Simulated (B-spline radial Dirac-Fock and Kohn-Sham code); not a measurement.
Level of theory: relativistic Hartree-Fock (Dirac-Fock) wave functions, averaged over the configuration; a radial B-spline solver.

Q: This computed X-ray form factor belongs to an atom or ion in its tabulated ground configuration. Which?

| sin θ/λ (Å⁻¹) | f₀ |
| --- | --- |
| 0.1 | 57.779 |
| 0.25 | 56.640 |
| 0.3 | 56.056 |
| 0.35 | 55.377 |
| 0.4 | 54.608 |
| 1.1 | 38.312 |
| 1.8 | 23.584 |
| 2.5 | 16.456 |
| 3 | 14.025 |

A: Lr⁴⁵⁺, with 58 electrons in [Kr] 4d10 4f12. f₀ tends to the number of electrons as s goes to zero, which the first rows give only roughly, and the rate of fall reflects the nuclear charge, 103.

Q: This computed X-ray form factor belongs to an atom or ion in its tabulated ground configuration. Which?

```csv
sin θ/λ (Å⁻¹),f₀
0.15,61.083
0.3,58.464
0.35,57.270
0.5,52.965
0.8,42.783
0.9,39.405
1,36.193
2.5,14.374
6,5.135
```

A: U³⁰⁺, with 62 electrons in [Kr] 4d10 4f14 5s2. f₀ tends to the number of electrons as s goes to zero, which the first rows give only roughly, and the rate of fall reflects the nuclear charge, 92.

Q: This computed X-ray form factor belongs to an atom or ion in its tabulated ground configuration. Which?

| sin θ/λ (Å⁻¹) | f₀ |
| --- | --- |
| 0.3 | 33.381 |
| 0.7 | 30.871 |
| 0.8 | 30.023 |
| 1.2 | 26.202 |
| 1.8 | 20.558 |
| 2.5 | 15.535 |
| 3 | 12.874 |
| 4 | 8.977 |
| 5 | 6.606 |

A: Am⁶¹⁺, with 34 electrons in [Ar] 3d10 4s2 4p4. f₀ tends to the number of electrons as s goes to zero, which the first rows give only roughly, and the rate of fall reflects the nuclear charge, 95.
